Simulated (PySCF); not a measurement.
## Exercise with solution: oscillator strength and radiative lifetime

B(H)2(F)(AsH3) (AsBFH5), SMILES BF.[AsH3] (of its parts, which are bonded in the computed structure), neutral, multiplicity 1.

The structure is a stationary point at B3LYP-D3(BJ)/def2-SVP.

PySCF 2.14.0 with TDA-PBE0/def2-SVPD puts the first singlet state with f over 0.02 at 6.87 eV (vertical), with the transition dipole (-0.659, 1.367, 0.000) in atomic units.

Task: Find the oscillator strength, the wavelength and the radiative lifetime that this transition would have in vacuum if emission retraced absorption.

Result: 
|μ|² = 2.3030 au, so |μ| = 3.86 D. ΔE = 6.87/27.211 = 0.2525 hartree. f = (2/3) ΔE |μ|² = 0.388 (the program prints 0.387).
λ = 1239.84/6.87 = 180 nm; ν = 55410 cm⁻¹.
Einstein's coefficient A = 0.6670 ν² f s⁻¹ (ν in cm⁻¹) = 7.9e8 s⁻¹, so τ = 1/A = 1.3 ns. This state is S2; the lower singlet has f = 0.006. The figure is the radiative limit of this one transition; relaxation, internal conversion, crossing to triplets and a medium change what is measured.
